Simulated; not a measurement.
Values are calculated unless marked as measured or tabulated.
Ionisation ladder of rhodium, from Rh XXIII to Rh XLIV. Each ion is in the ground configuration listed by NIST, and IE = E(next ion) - E(this ion). Level of theory: scalar-relativistic Kohn-Sham, LDA (Slater exchange, VWN5 correlation), spin-polarised, spherical densities, finite nucleus; open shells are filled with parallel spins first (spin-orbit coupling, left out, can overturn this in heavy ions); Fermi nuclear charge, rms radius 4.4945 fm (a radial shooting solver on a logarithmic mesh with Libxc functionals).

species,configuration,E (hartree),"IE, Delta-SCF (eV)",-e(HOMO) (eV),HOMO,<r> HOMO (bohr),"IE, NIST (eV)",kind,error (eV)
Rh XXIII,[Ar] 3d5,-4510.26508,1066.1,1033.2,3d up,0.330,1061,theory,+5.1
Rh XXIV,[Ar] 3d4,-4471.08547,1133.4,1099.8,3d up,0.325,1131,theory,+2.4
Rh XXV,[Ar] 3d3,-4429.43522,1201.9,1167.7,3d up,0.321,1202,theory,-0.1
Rh XXVI,[Ar] 3d2,-4385.26715,1271.6,1236.8,3d up,0.316,1274,theory,-2.4
Rh XXVII,[Ar] 3d1,-4338.53732,1342.4,1307.1,3d up,0.312,1344,theory,-1.6
Rh XXVIII,[Ar],-4289.20624,1556.4,1524.8,3p,0.345,1544,semi-emp.,+12.4
Rh XXIX,[Ne] 3s2 3p5,-4232.01077,1620.4,1588.8,3p down,0.342,1605,semi-emp.,+15.5
Rh XXX,[Ne] 3s2 3p4,-4172.46369,1683.9,1652.7,3p down,0.339,1678,semi-emp.,+6.3
Rh XXXI,[Ne] 3s2 3p3,-4110.58318,1766.5,1733.6,3p up,0.335,1763,semi-emp.,+3.5
Rh XXXII,[Ne] 3s2 3p2,-4045.66471,1833.2,1800.3,3p up,0.333,1851,semi-emp.,-17.8
Rh XXXIII,[Ne] 3s2 3p1,-3978.29642,1899.3,1866.8,3p up,0.330,1903,semi-emp.,-3.7
Rh XXXIV,[Ne] 3s2,-3908.50024,2062.2,2033.5,3s,0.339,2063,semi-emp.,-0.8
Rh XXXV,[Ne] 3s1,-3832.71424,2133.0,2104.4,3s up,0.336,2129.2,semi-emp.,+3.8
Rh XXXVI,[Ne],-3754.32625,5061.4,4971.0,2p,0.121,5018,semi-emp.,+43.4
Rh XXXVII,[He] 2s2 2p5,-3568.32166,5244.6,5154.5,2p down,0.120,5203,semi-emp.,+41.6
Rh XXXVIII,[He] 2s2 2p4,-3375.58481,5425.3,5336.9,2p down,0.119,5406,semi-emp.,+19.3
Rh XXXIX,[He] 2s2 2p3,-3176.20855,5672.0,5576.8,2p up,0.117,5600,semi-emp.,+72.0
Rh XL,[He] 2s2 2p2,-2967.76736,5864.1,5769.3,2p up,0.116,5940,semi-emp.,-75.9
Rh XLI,[He] 2s2 2p1,-2752.26580,6053.4,5960.5,2p up,0.115,6161,semi-emp.,-107.6
Rh XLII,[He] 2s2,-2529.80860,6440.8,6370.8,2s,0.133,6444,semi-emp.,-3.2
Rh XLIII,[He] 2s1,-2293.11514,6624.2,6554.1,2s up,0.132,6623.3,theory,+0.9
Rh XLIV,[He],-2049.68206,27493,27211,1s,0.0324,27487.0,theory,+5.6

Reference values: NIST Atomic Spectra Database (exp. = measured, semi-emp. = semi-empirical, theory = theoretical value adopted there). Errors are taken from the NIST values before rounding. The ionisation energy per charge of the ion left behind rises most, in proportion, at Rh XLIV ([He]), from 154.05 to 624.83 eV. Against the entries that are not theoretical the mean signed error is +0.1 % and the largest -1.7 %. Open shells are spherical and high-spin; term and fine-structure splittings are not resolved.

Run times: 23 timed runs behind this needed 0.04 to 0.17 s of wall time each (median 0.12 s), on one thread (processor not recorded).
